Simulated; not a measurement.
Reactions of CH$_{5}$GeNO (`O=C[NH][GeH3]`).

Gas-phase electronic energies from the program, PBE0-D4/def2-TZVP geometries. CCSD(T)/CBS is the MP2 limit (def2-TZVPP, def2-QZVPP) plus CCSD(T) − MP2 in def2-TZVPP, frozen cores. This one scheme is used for every species. DFT in def2-TZVPP. def2 core potentials past Kr. For Ge, Te outer-core shells are correlated without core-valence functions, which leaves a few kJ/mol of doubt a bond. Scalar relativity is left out up to krypton. One conformer a species, not always the lowest.

```json
{"reaction": "`O=C[NH][GeH3]` + `BNC` → `B[N](C)[GeH3]` + `NC=O`", "PBE-D4 (kJ/mol)": "17"}
{"reaction": "`O=C[NH][GeH3]` + H₂Te → `[GeH3][TeH]` + `NC=O`", "PBE-D4 (kJ/mol)": "-58"}
{"reaction": "`O=C[NH][GeH3]` + `[GeH3][TeH]` → `[GeH3][Te][GeH3]` + `NC=O`", "PBE-D4 (kJ/mol)": "-63"}
{"reaction": "`O=C[NH][GeH3]` + `C[SiH2]N[SiH2]O` → `C[SiH2][NH][GeH3]` + `O=CN[SiH2]O`", "PBE-D4 (kJ/mol)": "11"}
{"reaction": "`O=C[NH][GeH3]` + `BCl` → `O=CBCl` + `[NH2][GeH3]`", "PBE-D4 (kJ/mol)": "75"}
{"reaction": "`O=C[NH][GeH3]` + `[CH3][AlH][SH]` → `[CH3][AlH][S][GeH3]` + `NC=O`", "PBE-D4 (kJ/mol)": "-41"}
{"reaction": "`O=C[NH][GeH3]` + `[SiH3]OC[TeH]` → `[GeH3][O]C[TeH]` + `O=CN[SiH3]`", "PBE-D4 (kJ/mol)": "30"}
{"reaction": "`O=C[NH][GeH3]` + `[F][GeH2][O][SiH3]` → `[F][GeH2][O][GeH3]` + `O=CN[SiH3]`", "PBE-D4 (kJ/mol)": "26"}
{"reaction": "`O=C[NH][GeH3]` + `C[SiH2]N` → `C[SiH2][NH][GeH3]` + `NC=O`", "PBE-D4 (kJ/mol)": "4"}
{"reaction": "`O=C[NH][GeH3]` + `FC#C[SiH3]` → `FC#[C][GeH3]` + `O=CN[SiH3]`", "PBE-D4 (kJ/mol)": "-10"}
```

Problem. Give the CCSD(T)/CBS values in the same order. (An estimate is asked.)

Solution. The program gave: 18, -48, -55, 9, 68, -32, 32, 31, 6, -15 kJ/mol.

Largest T1 diagnostic: 0.016, for `O=CBCl`.

Wall-clock times of runs on species here (3 to 14 atoms): PBE-D4/def2-TZVPP single point (23 runs), 0.3 to 4.3 s each on 2 to 4 threads, plus one NVIDIA H100 GPU for one of the runs; PBE0-D4/def2-TZVP vibrational analysis (18 runs), 1.5 s to 2.9 min each on 2 to 4 threads, plus one NVIDIA H100 GPU for one of the runs. They ran on various AMD EPYC, Arm Neoverse and Intel Xeon processors (where recorded). Some hosts and some GPUs were shared with other jobs. The program was a development build.
